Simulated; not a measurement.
Consider the substitution at a C–B bond: `CBC1=CB1` + CH₃NH₂ → `CNC1=CB1` + `BC`.

Isolated molecules relaxed with PBE0-D4/def2-TZVP; ΔE leaves out vibrations. CBS: MP2 limit from def2 TZ/QZ plus the TZ coupled-cluster correction, frozen cores. This one scheme is used for every species. Functionals use def2-TZVPP. One conformer a species, not always the lowest.

| level | ΔE (kcal/mol) |
| --- | --- |
| B2PLYP | 10.8 |
| r2SCAN | 11.0 |
| CCSD/def2-SVP | 7.7 |
| MP2/CBS(def2) | 11.8 |

Problem. What does CCSD(T)/CBS give? (Estimate.)

Solution. The program gave: +12.1 kcal/mol. The listed levels differ from it by -1.3, -1.1, -4.4, -0.3 kcal/mol.

Largest T1 diagnostic among the species: 0.012.

At CCSD(T), def2-SVP lies −4.5 kcal/mol from the extrapolated value and def2-TZVPP −0.7 kcal/mol. Leaving LDA and LC-ωPBE aside and taking each functional with its dispersion term where it has one, the values, not all of them listed here, spread over 2.8 kcal/mol, from CAM-B3LYP-D4 to B97M-V. LDA lies −2.6 kcal/mol from PBE without D4.

CCSD(T)/CBS has its own doubt, a few kJ/mol and more with outer-core shells, so smaller differences from it don't rank the levels.

Wall-clock times of runs on species here (7 to 11 atoms): PBE0-D4/def2-TZVPP single point (4 runs), 1.1 to 3.7 s each; CCSD(T)/def2-TZVPP single point (4 runs), 7 s to 10 min each. They ran on 2 threads of AMD EPYC 7B13 or Arm Neoverse V2 (where recorded). Some hosts were shared, and the program was a development build.
